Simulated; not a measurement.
Results of a calculation; reference values are marked as such.
Question: Neutral californium, 98 electrons, occupied as [Rn] 5f10 7s2. Level of theory: Dirac Kohn-Sham, PBE, spin-unpolarised, spherical densities, finite nucleus; open shells fill j = l - 1/2 first; Fermi nuclear charge, rms radius 5.84 fm (estimated from 0.836 A^(1/3) + 0.57 fm) (a radial shooting solver on a logarithmic mesh with Libxc functionals). Some entries of the table are withheld. Estimate them.

orbital  occ.  eigenvalue (eV)  <1/r> (bohr^-1)
1s1/2       2        -135106.3              (1)
2s1/2       2        -25857.93            35.37
2p1/2       2              (2)            35.41
2p3/2       4              (3)            24.53
3s1/2       2        -6656.076            12.77
3p1/2       2        -6267.467            12.70
3p3/2       4        -5034.175            9.809
3d3/2       4        -4418.976            9.713
3d5/2       6        -4178.353            9.171
4s1/2       2        -1755.511            5.481
4p1/2       2        -1575.258              (4)
4p3/2       4        -1243.596              (5)
4d3/2       4        -957.5539            4.213
4d5/2       6        -898.0187            4.022
4f5/2       6        -521.1905            3.778
4f7/2       8        -504.8754            3.706
5s1/2       2              (6)            2.477
5p1/2       2        -325.2669            2.366
5p3/2       4        -241.0654            1.990
5d3/2       4        -133.0521            1.769
5d5/2       6        -120.5421            1.694
6s1/2       2         -55.6342            1.029
6p1/2       2         -34.0329           0.9085
6p3/2       4         -21.1836           0.7399
5f5/2       6          -4.6849            1.148
7s1/2       2          -3.9742           0.3170
5f7/2       4          -3.0817            1.106

Answer: 
(1) 1s1/2 <1/r> (bohr^-1): 137.7
(2) 2p1/2 eigenvalue (eV): -25024.75
(3) 2p3/2 eigenvalue (eV): -19758.95
(4) 4p1/2 <1/r> (bohr^-1): 5.376
(5) 4p3/2 <1/r> (bohr^-1): 4.387
(6) 5s1/2 eigenvalue (eV): -398.8529

Cost: the calculation behind this took 0.19 s of wall time on one thread (processor not recorded).
